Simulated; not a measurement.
Q: Db+, 104 electrons, occupied as [Hg] 5f14 6p5 6d3 7s2 (not the ground configuration). Calculated with a radial shooting solver on a logarithmic mesh with Libxc functionals: scalar-relativistic Kohn-Sham, r2SCAN, spin-polarised, spherical densities, finite nucleus; open shells are filled with parallel spins first (spin-orbit coupling, left out, can overturn this in heavy ions); meta-GGA in the generalised Kohn-Sham scheme; Fermi nuclear charge, rms radius 5.96 fm (estimated from 0.836 A^(1/3) + 0.57 fm). Some entries of the table are withheld. Estimate them.

orbital  occ.  eigenvalue (hartree)  <r^2> (bohr^2)
1s up       1             -5946.309       0.0001756
1s down     1             -5946.305       0.0001756
2s up       1             -1175.444        0.002574
2s down     1             -1175.440        0.002574
2p up       3             -921.2177        0.002515
2p down     3             -921.2125        0.002515
3s up       1             -309.9347         0.01659
3s down     1             -309.9339         0.01659
3p up       3             -241.1905         0.01900
3p down     3             -241.1894         0.01900
3d up       5             -193.4105         0.01608
3d down     5             -193.4076         0.01608
4s up       1             -85.64463         0.07460
4s down     1             -85.64003         0.07460
4p up       3             -63.27854         0.09102
4p down     3             -63.27471         0.09101
4d up       5             -44.98046         0.09830
4d down     5             -44.97567         0.09829
4f up       7             -27.11496         0.09110
4f down     7             -27.11032         0.09109
5s up       1             -20.89339          0.2990
5s down     1             -20.87919          0.2992
5p up       3             -13.66172          0.3910
5p down     3             -13.65169          0.3911
5d up       5              -7.22179          0.5172
5d down     5              -7.21246          0.5160
6s up       1              -3.57923           1.387
6s down     1              -3.50957           1.358
6p up       3              -1.83217           2.217
6p down     2              -1.71679           2.172
5f up       7                   (1)          0.9583
5f down     7                   (2)          0.9291
7s up       1                   (3)           8.665
7s down     1                   (4)           9.754
6d up       3              -0.47337           5.357
6d down     0              -0.36119           6.098

A: 
(1) 5f up eigenvalue (hartree): -1.31560
(2) 5f down eigenvalue (hartree): -1.28648
(3) 7s up eigenvalue (hartree): -0.54513
(4) 7s down eigenvalue (hartree): -0.47879

Run time: the run behind this took 0.32 s (wall time) on one thread (processor not recorded).
